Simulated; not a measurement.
Reactions of C2H9FSi2, SMILES `C[SiH2][SiH](C)F`.

Calculated with an electronic-structure code (gas phase, PBE0-D4/def2-TZVP geometries, no zero-point term in ΔE). CCSD(T)/CBS adds triple-zeta CCSD(T) − MP2 to the extrapolated MP2 energy (def2 sets, frozen cores). This one scheme is used for every species, atoms too. Functionals use def2-TZVPP. No spin–orbit coupling; open shells (•) take unrestricted orbitals. Spin–orbit coupling would lower the free atoms: a little for C, F, Si. Bonds to Ge are less sure, by a few kJ/mol each and by 10 to 20 or more in all where they break to atoms, as the def2 sets lack core-valence functions. Scalar relativity is left out up to krypton. One conformer a species, not always the lowest.

| reaction | CCSD/CBS(def2) (kJ/mol) | MP2/CBS(def2) (kJ/mol) | PBE0-D4 (kJ/mol) |
| --- | --- | --- | --- |
| `C[SiH2][SiH](C)F` → `C[SiH](C)[SiH2]F` | 8 | 7 | 9 |
| `C[SiH2][SiH](C)F` + H₂O → `C[SiH2][SiH](O)F` + CH₄ | -108 | -108 | -103 |
| `C[SiH2][SiH](C)F` + `F[Si]([SiH3])(Cl)Cl` → `C[SiH](F)[SiH2]F` + `C[Si]([SiH3])(Cl)Cl` | 7 | 6 | 10 |
| `C[SiH2][SiH](C)F` + `[CH3][GeH3]` → `C[SiH2][CH2][GeH3]` + `C[SiH2]F` | -16 | -23 | -3 |
| `C[SiH2][SiH](C)F` → `C[SiH]F`• + `C[SiH2]`• | 335 | 340 | 325 |
| `C[SiH2][SiH](C)F` → `CC(F)[SiH2][SiH3]` | 273 | 286 | 261 |
| `C[SiH2][SiH](C)F` → 2 C• + F• + 9 H• + 2 Si• | 4980 | 5054 | 5001 |
| `C[SiH2][SiH](C)F` → `CC([SiH3])[SiH2]F` | 43 | 37 | 54 |
| `C[SiH2][SiH](C)F` + HCl → `C[SiH2]Cl` + `C[SiH2]F` | -115 | -123 | -100 |
| `C[SiH2][SiH](C)F` + `O[SiH](S)CCl` → `C[SiH](F)[SiH2]O` + `C[SiH](S)CCl` | 18 | 17 | 19 |

Question: Give the CCSD(T)/CBS values in the same order. (Best estimate.)

Answer: the program gave: 8, -107, 8, -16, 341, 272, 5029, 43, -112, 18 kJ/mol.

Largest T1 diagnostic: 0.013, for `C[SiH]F`•.

Wall-clock times of runs on species here (2 to 14 atoms): PBE0-D4/def2-TZVPP single point (20 runs), 0.2 to 9.1 s each on 2 to 4 threads, plus one NVIDIA H100 GPU for one of the runs; CCSD(T)/def2-TZVPP single point (20 runs), 0.25 s to 24 min each on 2 to 4 threads, plus one NVIDIA H100 GPU for 2 of the runs. They ran on various AMD EPYC and Arm Neoverse processors (where recorded). Some hosts and some GPUs were shared, so the times are rough. The program was a development build.
